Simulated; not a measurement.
All-electron atom: Lv in [Rn] 5f14 6d9 7s2 7p4 6f1 (a chosen configuration; the ground configuration is not known). All-electron calculation, scalar-relativistic Kohn-Sham, PBEsol, spin-polarised, spherical densities, finite nucleus; open shells are filled with parallel spins first (spin-orbit coupling, left out, can overturn this in heavy ions); Fermi nuclear charge, rms radius 6.12 fm (estimated from 0.836 A^(1/3) + 0.57 fm). Program: a radial shooting solver on a logarithmic mesh with Libxc functionals.

Normalised radial functions P(r) = r R(r), r in bohr:

```
   r/bohr * 6d up, o 7p down (the largest magnitude, 1, reaches the edge; | marks zero, & curves that meet)
0.0005208                             &
0.0009117                             &
 0.001583                             &
  0.00275                             &
 0.004814                             *o
 0.008361                             *o
  0.01452                             |*o
  0.02542                             | o*
  0.04415                             o     *
  0.07729                          o  |     *
   0.1342                         *   |o
   0.2331                      *      |  o
   0.4081                       o     |            *
   0.7088                        *    |      o
    1.231  *                          o
    2.155          o      *           |
    3.743                  o         *|
    6.552                           o *
    11.38                             &
    19.76                             &
     34.6                             &
```

6d up: eigenvalue -36.460 eV, 3 radial nodes at r = 0.113, 0.285, 0.656 bohr, <r> = 1.38 bohr, 90 % of the charge inside 2.02 bohr. 7p down: eigenvalue -10.618 eV, 5 radial nodes at r = 0.0430, 0.122, 0.269, 0.558, 1.24 bohr, <r> = 2.74 bohr, 90 % of the charge inside 3.99 bohr.

Timing: the calculation behind this took 0.49 s of wall time on one thread (processor not recorded).
